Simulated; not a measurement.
Reactions of `C[SiH](C)[SiH2]F`.

Calculated with an electronic-structure code (gas phase, PBE0-D4/def2-TZVP geometries, no zero-point term in ΔE). CCSD(T)/CBS is the MP2 limit (def2-TZVPP, def2-QZVPP) plus CCSD(T) − MP2 in def2-TZVPP, frozen cores. This one scheme is used for every species. Elements past krypton have def2 core potentials. For Ge, In outer-core shells are correlated without core-valence functions, which leaves a few kJ/mol of doubt a bond. Scalar relativity is left out up to krypton. Each species was taken in one conformer, which may not be the lowest.

(1) Order these by ΔE at CCSD(T)/CBS, lowest first. (An estimate is asked.)
A. `C[SiH](C)[SiH2]F` + `O[SiH3]` → `C[SiH](C)O[SiH3]` + `F[SiH3]`
B. `C[SiH](C)[SiH2]F` + `[SiH3][N]([SiH3])[GeH3]` → `C[SiH](C)[GeH3]` + `F[SiH2]N([SiH3])[SiH3]`
C. `C[SiH](C)[SiH2]F` + `CNC` → `CN(C)[SiH](C)C` + `F[SiH3]`
D. `C[SiH](C)[SiH2]F` + `C[CH2][InH2]` → `C[CH](C)[InH2]` + `C[SiH2][SiH2]F`
E. `C[SiH](C)[SiH2]F` + `Cl[SiH2][NH][GeH3]` → `C[SiH](C)[N]([GeH3])[SiH2]Cl` + `F[SiH3]`
F. `C[SiH](C)[SiH2]F` + `N[SiH2]C=O` → `CN[SiH2]C=O` + `C[SiH2][SiH2]F`

Largest T1 diagnostic: 0.014, for `N[SiH2]C=O`.

Results:

(1) A (-129.8 kJ/mol), B (-94.2 kJ/mol), E (-83.2 kJ/mol), C (-60.9 kJ/mol), D (+45.7 kJ/mol), F (+81.6 kJ/mol).

Wall-clock times of runs on species here: PBE0-D4/def2-TZVP vibrational analysis (11 runs), 7.5 s to 10 min each. They ran on 2 to 4 threads of various AMD EPYC and Arm Neoverse processors (where recorded). Some shared hosts; development build.
